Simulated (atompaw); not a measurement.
## How hard is this neptunium (Np) PAW (atompaw) potential?

neptunium (Np), PAW, made with atompaw 4.2.0.5 (PBE, scalar-relativistic). Core [Xe] 4f14 5d10 6s2, reference 5f4 6p6 6d1 7s2 7p0. Waves: 7s (bound): rc 3.00 bohr; 7s channel at 0.35 Ry: rc 3.00 bohr; 6p (bound): rc 3.00 bohr; 7p (bound, empty): rc 2.80 bohr; 6d (bound): rc 2.95 bohr; 6d channel at 0.15 Ry: rc 2.95 bohr; 5f (bound): rc 3.00 bohr; 5f channel at 4.85 Ry: rc 1.15 bohr. Local part: bessel scheme, radius 2.10 bohr. Core correction: smooth core density matched at 1.75 bohr. Augmentation charge: sinc compensation charge, radius 2.35 bohr; PAW radius 3.00 bohr; waves and projectors: custom rrkj vanderbiltortho.

The pseudo-atom Hamiltonian at the reference potential is diagonalised in spherical Bessel functions j_l(qr) that vanish at 20 bohr, with q² up to the cutoff. All-electron valence levels (Ry): 7s -0.3164, 6p -1.7634, 7p -0.0836, 6d -0.1663, 5f -0.3140.

**Question.** How do the lowest levels (Ry) of each channel move with the cutoff, and are there ghosts?

**Answer.**

```json
{"cutoff (Ry)": "8", "s #1": "-2.3797", "s #2": "-0.3163", "p #1": "-1.7617", "p #2": "-0.0696", "d #1": "-0.1608", "d #2": "0.0495", "f #1": "-0.2459", "Σ f·Δε (mRy)": "288.4"}
{"cutoff (Ry)": "10", "s #1": "-2.4175", "s #2": "-0.3164", "p #1": "-1.7631", "p #2": "-0.0736", "d #1": "-0.1655", "d #2": "0.0492", "f #1": "-0.2932", "Σ f·Δε (mRy)": "86.0"}
{"cutoff (Ry)": "12", "s #1": "-2.4303", "s #2": "-0.3164", "p #1": "-1.7632", "p #2": "-0.0784", "d #1": "-0.1662", "d #2": "0.0491", "f #1": "-0.3097", "Σ f·Δε (mRy)": "18.7"}
{"cutoff (Ry)": "15", "s #1": "-2.4334", "s #2": "-0.3164", "p #1": "-1.7634", "p #2": "-0.0830", "d #1": "-0.1662", "d #2": "0.0491", "f #1": "-0.3137", "Σ f·Δε (mRy)": "1.5"}
{"cutoff (Ry)": "18", "s #1": "-2.4338", "s #2": "-0.3164", "p #1": "-1.7634", "p #2": "-0.0834", "d #1": "-0.1663", "d #2": "0.0491", "f #1": "-0.3138", "Σ f·Δε (mRy)": "1.0"}
{"cutoff (Ry)": "21", "s #1": "-2.4338", "s #2": "-0.3164", "p #1": "-1.7634", "p #2": "-0.0834", "d #1": "-0.1663", "d #2": "0.0491", "f #1": "-0.3139", "Σ f·Δε (mRy)": "0.7"}
{"cutoff (Ry)": "25", "s #1": "-2.4338", "s #2": "-0.3164", "p #1": "-1.7634", "p #2": "-0.0835", "d #1": "-0.1663", "d #2": "0.0491", "f #1": "-0.3140", "Σ f·Δε (mRy)": "0.2"}
{"cutoff (Ry)": "30", "s #1": "-2.4338", "s #2": "-0.3164", "p #1": "-1.7634", "p #2": "-0.0835", "d #1": "-0.1663", "d #2": "0.0491", "f #1": "-0.3140", "Σ f·Δε (mRy)": "0.1"}
{"cutoff (Ry)": "400", "s #1": "-2.4338", "s #2": "-0.3164", "p #1": "-1.7634", "p #2": "-0.0835", "d #1": "-0.1664", "d #2": "0.0491", "f #1": "-0.3140", "Σ f·Δε (mRy)": "0.0"}
```

Result: ghost state, extra bound levels that the all-electron valence spectrum of the same l lacks: s at -33.1 eV (a true bound ghost makes a file unfit for plane-wave use); 10 mRy is reached at 15 Ry and 1 mRy at 21 Ry.

Timing: the atompaw run behind this took 11 s of wall time on one thread (processor not recorded).
